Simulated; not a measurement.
Coherent X-ray form factor from a spherical all-electron density. Calculated with a radial shooting solver on a logarithmic mesh with Libxc functionals: Dirac Kohn-Sham, PBE, spin-unpolarised, spherical densities, point nucleus.

| sin(theta)/lambda (1/angstrom) | f0 (electrons) |
|---|---|
| 0.05 | 90.615 |
| 0.1 | 87.122 |
| 0.15 | 82.695 |
| 0.2 | 78.079 |
| 0.25 | 73.600 |
| 0.3 | 69.407 |
| 0.4 | 62.074 |
| 0.5 | 55.992 |
| 0.6 | 50.816 |
| 0.8 | 42.393 |
| 1 | 35.953 |
| 1.25 | 29.745 |
| 1.5 | 24.815 |
| 2 | 18.033 |

The species is in the configuration that NIST lists as its ground one. Which atom or ion scatters so?

Answer. The neptunium ion Np+, [Rn] 5f4 6d1 7s1. Extrapolating in s^2 from the first two rows gives f0(0) = 91.8, near the electron count 92; among species with that count, the fall with angle is slower the higher Z, and the table is that of Z = 93; from so few rows the species is fixed only to a neighbour or two.

Run time: the calculation behind this took 0.27 s (wall time) on one thread (processor not recorded).
